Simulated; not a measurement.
Ideal-gas functions of CHBFN (`N#CBF`) at 298.15 K and 1 bar, from a frequency run at PBE0-D4/def2-TZVP.

Molar mass 56.84 g/mol, point group Cs (symmetry number 1), electronic degeneracy 1, moments of inertia 9.347, 114.068, 123.415 u Å². Harmonic wavenumbers (cm⁻¹, unscaled): 208, 270, 531, 866, 891, 1111, 1385, 2357, 2687.

Use S(trans) = R[1.5 ln M + 2.5 ln T − 1.1517]; rotational temperatures θ = 24.2544 K / I; S(rot) = R[ln(√π/σ · √(T³/θAθBθC)) + 1.5]; for each mode x = 1.438777 ν̃/T, S = R[x/(eˣ − 1) − ln(1 − e⁻ˣ)] and H = RT x/(eˣ − 1); 1 cm⁻¹ = 0.0119627 kJ/mol; R = 8.31446 J/(mol·K).

Question: By hand: the entropy, in J/(mol·K).

Answer: Translation 159.2. Rotation: θ = 2.5949, 0.2126, 0.1965 K, giving 97.5. Vibration, mode by mode: 8.62, 6.68, 2.45, 0.67, 0.61, 0.25, 0.08, 0.00, 0.00, in all 19.4. Electronic 0.0. Sum 276.1 J/(mol·K).

Question: By hand: H − E and G − E in kJ/mol, counted from the electronic energy.

Answer: Zero-point energy ½ × 10306 × 0.0119627 = 61.6; thermal vibration 3.6; translation, rotation and pV give 4 RT = 9.9. H − E = 75.1 kJ/mol, and G − E = 75.1 − 298.15 × 276.1/1000 = -7.2 kJ/mol.

Vibration gives 7 % of the entropy.

Wall-clock times of runs on this molecule (5 atoms): PBE0-D4/def2-TZVP relaxation, 36 s; PBE0-D4/def2-TZVP vibrational analysis, 80 s. They ran on 2 threads (processor not recorded). The program was a development build.
